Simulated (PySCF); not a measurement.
4,5-dihydro-1,3-oxazol-2-ylsilane (C₃H₇NOSi), SMILES [SiH3]C1=NCCO1.

The structure is a stationary point at r2SCAN-D4/def2-SVP. The values are those of a single conformer.

Two levels are set side by side: PBE/def2-TZVP (PySCF) and r2SCAN/def2-TZVP (PySCF). Same geometry, gas phase. Differences are taken from unrounded values.

```
quantity                     r2SCAN    PBE  PBE minus r2SCAN
---------------------------  ------  -----  ----------------
orbital gap (eV)               5.07   4.66             -0.42
highest occupied level (eV)   -6.20  -5.96              0.24
lowest empty level (eV)       -1.12  -1.30             -0.18
dipole moment (D)              1.65   1.64             -0.01
mean polarisability (bohr³)    72.0   73.9               1.9
```

Rough cost on one machine, each run with all the roots and properties that it gave: r2SCAN against PBE about 4 times.
